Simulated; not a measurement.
All-electron atom: Lr2+ in [Rn] 5f14 7s1 (the NIST ground configuration). Calculated with a radial shooting solver on a logarithmic mesh with Libxc functionals: scalar-relativistic Kohn-Sham, r2SCAN, spin-polarised, spherical densities, finite nucleus; open shells are filled with parallel spins first (spin-orbit coupling, left out, can overturn this in heavy ions); meta-GGA in the generalised Kohn-Sham scheme; Fermi nuclear charge, rms radius 5.95 fm (estimated from 0.836 A^(1/3) + 0.57 fm).

Unscreened Slater integrals over Kohn-Sham orbitals (cm^-1). They are taken over the spin-up orbitals. Empty in this configuration: 6d.

integral,value
"F0(7s,7s)",65794
"F0(7s,5f)",83068
"G3(7s,5f)",4375.5
"F0(7s,6p)",79584
"G1(7s,6p)",9190.0
"F0(7s,6s)",81782
"G0(7s,6s)",3384.8
"F0(7s,6d)",71600
"G2(7s,6d)",29055
"F0(5f,5f)",203360
"F2(5f,5f)",100640
"F4(5f,5f)",65782
"F6(5f,5f)",48352
"F0(5f,6p)",152420
"F2(5f,6p)",64077
"G2(5f,6p)",38798
"G4(5f,6p)",28970
"F0(5f,6s)",180250
"G3(5f,6s)",53176
"F0(5f,6d)",103610
"F2(5f,6d)",29410
"F4(5f,6d)",14658
"G1(5f,6d)",14200
"G3(5f,6d)",10933
"G5(5f,6d)",8305.4
"F0(6p,6p)",132150
"F2(6p,6p)",72084
"F0(6p,6s)",146020
"G1(6p,6s)",87783
"F0(6p,6d)",97637
"F2(6p,6d)",44355
"G1(6p,6d)",47451
"G3(6p,6d)",29469
"F0(6s,6s)",167770
"F0(6s,6d)",101930
"G2(6s,6d)",20908
"F0(6d,6d)",81966
"F2(6d,6d)",42883
"F4(6d,6d)",28221

The run behind this took 0.26 s of wall time on one thread (processor not recorded).
